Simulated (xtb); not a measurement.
Cl6W, charge +1, doublet, geometry from GFN2-xTB (such geometries of metal compounds can be far from the true shape) (the multiplicity is a formal guess).

xtb was given this input:
```
$ xtb mol.xyz --gfn 1 --chrg 1 --uhf 1 --etemp 1000 --json

# file mol.xyz
7

W     -0.09587042    -0.05254295     0.20143651
Cl     1.91016523     0.84070503    -1.06707541
Cl     0.86905186     0.19837681     2.14553329
Cl    -0.29585744     0.04403604    -2.32480006
Cl    -2.10446551    -0.87546033     0.45023518
Cl    -0.80141856     2.05683636     0.10282837
Cl     0.83984273    -2.03577753    -0.18356266
```

### Question
Give the total energy (a free energy at this electronic temperature) at the level xtb 6.7.1 with GFN1-xTB.

### Answer
-27.4734 Eh

### Question
Estimate the partial charges in atom order that GFN1-xTB returns for this input.

### Answer
W1 1.32, Cl2 -0.03, Cl3 -0.02, Cl4 -0.03, Cl5 -0.02, Cl6 -0.11, Cl7 -0.11
